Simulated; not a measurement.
Results of a calculation; reference values are marked as such.
Ta4+, 69 electrons, occupied as [Xe] 4f14 5d0.75 6d0.25 (fractional occupations, a model configuration). Code: a radial shooting solver on a logarithmic mesh with Libxc functionals. Model: Dirac Kohn-Sham, PBE, spin-unpolarised, spherical densities, finite nucleus; open shells are shared between the two j in proportion to 2j + 1; Fermi nuclear charge, rms radius 5.3507 fm.

Unscreened Slater integrals over Kohn-Sham orbitals (eV). Large and small components are both included.

\begin{tabular}{lr}
integral & value \\ \hline
F0(6d5/2,6d5/2) & 6.0621 \\
F2(6d5/2,6d5/2) & 3.2450 \\
F4(6d5/2,6d5/2) & 2.2360 \\
F0(6d5/2,6d3/2) & 6.0998 \\
F2(6d5/2,6d3/2) & 3.2657 \\
G2(6d5/2,6d3/2) & 3.2630 \\
G4(6d5/2,6d3/2) & 2.2483 \\
F0(6d5/2,5d5/2) & 7.6141 \\
F2(6d5/2,5d5/2) & 2.2238 \\
F4(6d5/2,5d5/2) & 1.1008 \\
G0(6d5/2,5d5/2) & 0.56559 \\
G2(6d5/2,5d5/2) & 0.75996 \\
G4(6d5/2,5d5/2) & 0.63651 \\
F0(6d5/2,5d3/2) & 7.6410 \\
F2(6d5/2,5d3/2) & 2.1931 \\
G2(6d5/2,5d3/2) & 0.76564 \\
G4(6d5/2,5d3/2) & 0.63621 \\
F0(6d3/2,6d3/2) & 6.1386 \\
F2(6d3/2,6d3/2) & 3.2891 \\
F0(6d3/2,5d5/2) & 7.6898 \\
F2(6d3/2,5d5/2) & 2.2641 \\
G2(6d3/2,5d5/2) & 0.75767 \\
G4(6d3/2,5d5/2) & 0.63832 \\
F0(6d3/2,5d3/2) & 7.7170 \\
F2(6d3/2,5d3/2) & 2.2321 \\
G0(6d3/2,5d3/2) & 0.56830 \\
G2(6d3/2,5d3/2) & 0.76117 \\
F0(5d5/2,5d5/2) & 14.126 \\
F2(5d5/2,5d5/2) & 7.4808 \\
F4(5d5/2,5d5/2) & 4.9843 \\
F0(5d5/2,5d3/2) & 14.279 \\
F2(5d5/2,5d3/2) & 7.5551 \\
G2(5d5/2,5d3/2) & 7.5490 \\
G4(5d5/2,5d3/2) & 5.0294 \\
F0(5d3/2,5d3/2) & 14.439 \\
F2(5d3/2,5d3/2) & 7.6397 \\
\end{tabular}

Cost: the calculation behind this took 0.23 s on one thread (processor not recorded).
